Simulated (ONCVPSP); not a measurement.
# Pseudopotential generation for Os: ONCV, PBE, non-relativistic.

* Element: osmium
* Generator: ONCVPSP 4.0.1
* Type: optimised norm-conserving Vanderbilt (ONCV)
* Functional: PBE
* Relativity: non-relativistic
* Frozen core: [Kr] 4d10 4f14
* Valence charge: 16
* Reference configuration: 5s2 5p6 5d7 6s1
* Partial waves: 5s+6s: rc 1.65 bohr, ncon 4, nbas 9, qcut 6.1 1/bohr, 2 projectors; 5p: rc 1.40 bohr, ncon 4, nbas 8, qcut 7 1/bohr, 3 projectors, debl 2 Ha; 5d: rc 2.30 bohr, ncon 4, nbas 8, qcut 6.4 1/bohr, 1 projector; f scattering state at 0.19 Ha: rc 2.45 bohr, ncon 4, nbas 8, qcut 3.9 1/bohr, 1 projector
* Local potential: polynomial inside 1.35 bohr (lpopt 1, dvloc0 0 Ha)
* Core correction: polynomial model core, fcfact 0.55

**Question.** Estimate the cutoffs (Ha) at which the residual kinetic energy of the hardest occupied pseudo-wave falls to 1 and 0.1 mHa per electron.

**Answer.** 25 Ha and 94 Ha.

**Question.** What does a ghost test show?

**Answer.** No bound ghost flagged; no localised positive-energy state flagged.

**Question.** Which valence shell sets the plane-wave cutoff?

**Answer.** 5p: 25 Ha for 1 mHa per electron, against 16 Ha for 5s.

**Question.** Tests: 5s2 5p6 5d6 6s2; 5s2 5p6 5d6 6s1; 5s2 5p6 5d6 6s0; 5s2 5p6 5d5 6s2. Which has the largest error in its energy relative to the reference configuration, and how large is it?

**Answer.** 5s2 5p6 5d6 6s0, with -1.8 meV (all-electron minus pseudo) on +25.00 eV.

The ONCVPSP run behind this needed 6 s of wall time on one thread (processor not recorded).
